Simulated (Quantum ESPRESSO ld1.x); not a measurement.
One sound ld1.x (Quantum ESPRESSO 7.5) input for the radium ion Ra2+ gives E = -23088.1218 hartree in 23 iterations:

```
 &input
    zed=88.0,
    iswitch=1,
    rel=0,
    lsd=1,
    dft='PW',
    config='[Rn]',
    verbosity='high',
    prefix='ld1',
    max_out_wfc=37,
    file_charge='ld1.rho',
 /
```

Changed or added lines, one case at a time, and what came of them:

- rel=2: refused. The program stops in ld1_readin with "local spin density and spin-orbit not allowed": spin polarisation goes with rel = 0 or 1 alone.
- rel=2 relpert=.true. (without lsd): refused. The program stops in ld1_readin with "perturbative SO-splitting for AE calculations with rel=0 only": the perturbative correction needs rel = 0.
- iswitch=5: refused. The program stops in ld1_readin with "wrong iswitch": iswitch takes 1 to 4.
- zed=0.0: crashed. A zed of zero is read as not set; no element symbol is given either, so there is no nucleus and the run dies.
- config='[Rn] 7s4': refused. The program stops in el_config with "wrong occupancy:4": an s shell holds at most 2 electrons.
- beta=0.01: not converged. So little new potential is mixed in that the limit of 200 iterations comes first; the energy is off by less than 1e-5 hartree.
- confg=1: refused. The program stops in ld1_readin with "reading input namelist": the namelist holds a keyword that &input does not know.
